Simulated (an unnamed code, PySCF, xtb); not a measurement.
Stretching the Ge1–H4 bond in GeH4O2 (SMILES [OH][GeH2][OH]) (multiplicity 1 held, fragments rigid). Energies count from the point at 1.534 Å.
Geometry at that point (charge 0, multiplicity 1):
```tsv
atom	x (Å)	y (Å)	z (Å)
Ge	0.3388	-0.0657	0.0076
O	-0.4294	1.4326	0.6050
O	-0.9067	-1.1736	-0.6349
H	1.0267	-0.6379	1.2533
H	1.2437	0.1980	-1.2024
H	-0.8834	1.9237	-0.0877
H	-1.5407	-1.4539	0.0334
```

```tsv
level	energy at R = 4.908 Å (eV)
GFN2-xTB	3.938
R-HF/3-21G	7.934
U-HF/LANL2DZ	3.043
R-PBE/cc-pVTZ	4.849
U-PBE/cc-pVTZ	3.677
R-r2SCAN/cc-pVTZ	5.287
R-B3LYP/LANL2DZ	5.647
R-B3LYP/cc-pVTZ	5.388
U-B3LYP/cc-pVTZ	3.824
U-wB97X-V/cc-pVTZ	3.954
R-SCS-MP2/cc-pVTZ	4.833
U-SCS-MP2/cc-pVTZ	3.931
R-CCSD/cc-pVTZ	4.468
U-CCSD/cc-pVTZ	3.920
R-CCSD(T)/cc-pVTZ	3.443
U-CCSD(T)/cc-pVTZ	3.918
SC-NEVPT2 on CASSCF(2,2)/cc-pVTZ	3.735
FIC-NEVPT4(SD) on CASSCF(2,2)/cc-pVTZ	3.908
FIC-MRCISD on CASSCF(2,2)/cc-pVTZ	3.865
FIC-MRCISD+Q on CASSCF(2,2)/cc-pVTZ	3.935
```

The rows run from 3.043 (U-HF/LANL2DZ) to 7.934 eV (R-HF/3-21G). The 3 U-functionals in cc-pVTZ without D3 or D4 span 0.277, from U-PBE to U-wB97X-V. With the bond stretched this far, restricted coupled cluster breaks down: R-CCSD ends too high (4.468 eV) and R-CCSD(T) too low (3.443 eV), against 3.935 eV from FIC-MRCISD+Q, which is a failure of the method and not the bond's true energy.

R- and RO- levels are restricted; in cc, def2 and unpolarised 6-31G sets they are followed outwards from rest. U- levels take the lowest unrestricted solution at each point, which mixes spins at long bonds. Active spaces are followed from a long bond inwards. Curves can end on different states.

Frozen-core correlation. Filled d and f shells under p-block atoms count as core. Rows in 3-21G, LANL2DZ carry no dispersion term and start afresh at each structure; the Pople sets are all-electron and without relativity. LANL2DZ brings its own core potentials from Na on.

Doubts at one or more of the structures used: a restricted determinant that unrestricted orbitals would lower (R-HF/3-21G, R-PBE/cc-pVTZ, R-r2SCAN/cc-pVTZ, R-B3LYP/cc-pVTZ, R-SCS-MP2/cc-pVTZ, R-CCSD/cc-pVTZ, R-CCSD(T)/cc-pVTZ); a spin-contaminated determinant (U-HF/LANL2DZ, U-PBE/cc-pVTZ, U-B3LYP/cc-pVTZ, U-wB97X-V/cc-pVTZ, U-SCS-MP2/cc-pVTZ, U-CCSD/cc-pVTZ, U-CCSD(T)/cc-pVTZ); other coupled-cluster roots lie near (R-CCSD/cc-pVTZ, R-CCSD(T)/cc-pVTZ); T1 above 0.05 (R-CCSD/cc-pVTZ, R-CCSD(T)/cc-pVTZ).

The values were computed with the unnamed code; PySCF for 3-21G rows, LANL2DZ rows; xtb for the GFN methods. Values without a source in brackets are computed. The GFN methods have no spin term and hold the electronic entropy of 300 K.
